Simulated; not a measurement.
Results of a calculation; reference values are marked as such.
Problem. These are the eigenvalues of the occupied orbitals of an atom or ion with whole-number occupations (eV). Code: a radial shooting solver on a logarithmic mesh with Libxc functionals. Model: Dirac Kohn-Sham, PBE, spin-unpolarised, spherical densities, finite nucleus; Fermi nuclear charge, rms radius of each element as measured or else 0.836 A^(1/3) + 0.57 fm.

1s1/2: -133823.7
2s1/2: -27220.53
2p1/2: -26402.32
2p3/2: -21404.47
3s1/2: -8527.652
3p1/2: -8151.275
3p3/2: -6969.760
3d3/2: -6378.993
3d5/2: -6146.230
4s1/2: -3600.548
4p1/2: -3428.265
4p3/2: -3069.472
4d3/2: -2800.437
4d5/2: -2731.296
4f5/2: -2399.450

Which element is it, and in what charge state? The configuration may be excited. Open shells, if any, fill j = l - 1/2 first.

Solution. Z = 97, berkelium, charge +47: Bk47+ in [Kr] 4d10 4f4. The list shows which subshells hold electrons but not how many an open one holds; the 1s level, -4917.9 hartree, gives Z - s = 99.2 by -(Z - s)^2/2, which with screening and relativity narrows Z to a few neighbours, and the depths of the outer levels then fix element, charge and occupations together.

Cost: the run behind this took 0.13 s of wall time on one thread (processor not recorded).
